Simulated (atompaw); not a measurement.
## PBE PAW (atompaw) dataset for He, scalar-relativistic all-electron reference.

```
Element                 : He
Generator               : atompaw 4.2.0.5
Type                    : PAW
Functional              : PBE
Relativity              : scalar-relativistic
Frozen core             : none
Valence charge          : 2
Reference configuration : 1s2
Partial waves           : 1s (bound): rc 0.75 bohr; 1s channel at 0.75 Ry: rc 0.75 bohr
Local potential         : troulliermartins scheme with l = 1 at 0 Ry, radius 0.60 bohr
Core correction         : none
Augmentation charge     : besselshape compensation charge, radius 0.60 bohr; PAW radius 0.75 bohr; waves and projectors: custom rrkj gramschmidtortho
```

All-electron outer shells of the reference configuration (PBE, scalar-relativistic, ld1.x):

```csv
shell,level (eV),outermost node (bohr),outermost maximum (bohr)
1s,-15.76,–,0.56
```

What the tests gave:

```
Cutoffs needed                                           : 70 Ry and 90 Ry (the cutoffs (Ry, on a coarse ladder) from which the occupation-weighted sum of valence levels, in a spherical-Bessel basis at the reference potential, stays within 10 and 1 mRy of its value at 400 Ry)
Ghost test                                               : no extra level below or beside the all-electron valence levels (s, p, d, f tested) (spherical-Bessel basis up to 400 Ry, 20 bohr box)
Lowest eigenvalue of the overlap operator                : 0.96 (s channel)
Overlap eigenvalues printed by atompaw (projector basis) : 2.62, 1.12e+03
Share of each valence orbital outside the PAW sphere     : 1s 55 %
```

Generation and tests took about 0.16 s on one core of a shared server CPU.
